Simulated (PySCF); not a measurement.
Cost against size for one kind of job: PBE0-D3(BJ)/def2-SVP geometry optimisation, gas phase in PySCF 2.14.0; work: geometry optimisation from a GFN2-xTB start shaken at random. Hardware: an Arm Neoverse V1 with one thread, on a shared host. The host was shared with other jobs, so the times are rough. Peak memory is the resident size of the whole Python process, interpreter and libraries included.

| species (SMILES) | atoms | electrons | basis functions | SCF cycles | gradient evaluations | wall time | peak memory |
| --- | --- | --- | --- | --- | --- | --- | --- |
| N#[C][GeH2][SiH3] | 9 | 64 | 103 | 47 | 7 | 27 s | 0.41 GiB |
| O[SiH2]C#C[SiH3] | 11 | 54 | 108 | 59 | 8 | ? | ? |
| C#CBCOC | 13 | 44 | 119 | 42 | 6 | ? | ? |
| CC(C)[AsH2] | 13 | 60 | 119 | 49 | 8 | 46 s | 0.51 GiB |
| C#CB(C)OC | 13 | 44 | 119 | 35 | 5 | ? | ? |
| BC(=C)OC=C | 13 | 44 | 119 | 73 | 10 | 53 s | 0.51 GiB |
| BCBCC | 15 | 38 | 120 | 78 | 13 | 55 s | 0.50 GiB |
| [F][Ge@H]([Cl])[NH][GeH3] | 10 | 102 | 135 | 126 | 19 | 3.1 min | 0.59 GiB |

**Question.** Estimate the withheld figures.

**Answer.** `O[SiH2]C#C[SiH3]`: 34 s, 0.42 GiB; `C#CBCOC`: 30 s, 0.50 GiB; `C#CB(C)OC`: 25 s, 0.51 GiB.

**Question.** Which species took longest, and how many times the shortest run?

**Answer.** `[F][Ge@H]([Cl])[NH][GeH3]`, at 3.1 min: about 7.4 times the shortest (25 s).
